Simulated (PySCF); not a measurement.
Molecule: `Cc1cccc(F)c1`, C7H7F.

Atoms are numbered as in `[CH3:1][c:2]1[cH:3][cH:4][cH:5][c:6]([F:7])[cH:8]1`; H(Xn) means a hydrogen on atom n.

Geometry PBE0-D3(BJ)/def2-SVP throughout; GIAO in PySCF 2.14.0 with density-fitted response routines, gas phase, one conformer, non-relativistic; equivalent atoms averaged; functional PBE0.

**Question.** How do the absolute shieldings σ depend on the basis set? (a selection of nuclei; ppm; last column core-seconds on shared hosts with different chips, so compare them loosely)

**Answer.** 
```tsv
basis set	functions	C2	C4	C3	C8	C5	F7	H(C5)	H(C3)	H(C8)	core-s
STO-3G	47	118.4	123.2	127.2	130.4	132.6	318.6	25.98	26.05	26.06	3.8
pcSseg-0	86	46.2	53.3	58.7	64.8	68.6	285.2	26.05	25.92	26.06	7.9
6-31G	86	63.7	73.6	78.4	84.7	88.3	298.0	25.84	25.60	25.82	7.7
6-31G*	126	60.7	70.3	76.1	82.8	86.3	304.8	25.36	25.12	25.34	12
cc-pVDZ	147	56.1	67.2	73.6	80.9	84.4	301.4	24.60	24.43	24.58	18
def2-SVP	147	55.3	65.8	71.8	79.0	82.8	306.4	24.68	24.55	24.60	16
pcSseg-1	171	38.6	49.2	55.2	63.3	66.8	289.0	24.32	24.24	24.30	19
aug-cc-pVDZ	247	54.4	67.0	72.7	80.4	84.0	306.2	24.37	24.23	24.30	37
6-311+G(2d,p)	258	41.5	53.2	59.2	67.0	70.7	293.7	24.49	24.39	24.45	34
def2-TZVP	290	39.4	51.8	57.9	66.1	69.9	292.8	24.52	24.36	24.47	49
```

**Question.** Which nucleus among those listed moves most, in ppm?

**Answer.** C2 (substituted aromatic carbon): from 38.6 ppm with pcSseg-1 to 118.4 ppm with STO-3G. The smallest spread is 1.73 ppm, at H(C5). Proton shifts span only some 12 ppm, so a few tenths of a ppm matter as much there as several ppm in carbon.

**Question.** Taking the largest basis, def2-TZVP (290 functions), as the yardstick, rank the others by their worst heavy-atom deviation.

**Answer.** 6-311+G(2d,p) 2.1 ppm (258 functions), pcSseg-1 3.9 ppm (171 functions), pcSseg-0 7.6 ppm (86 functions), aug-cc-pVDZ 15.1 ppm (247 functions), def2-SVP 16.0 ppm (147 functions), cc-pVDZ 16.7 ppm (147 functions), 6-31G* 21.4 ppm (126 functions), 6-31G 24.3 ppm (86 functions), STO-3G 79.0 ppm (47 functions).

A small basis that lands close on one nucleus may do so by chance; judge by the trend and by all nuclei.
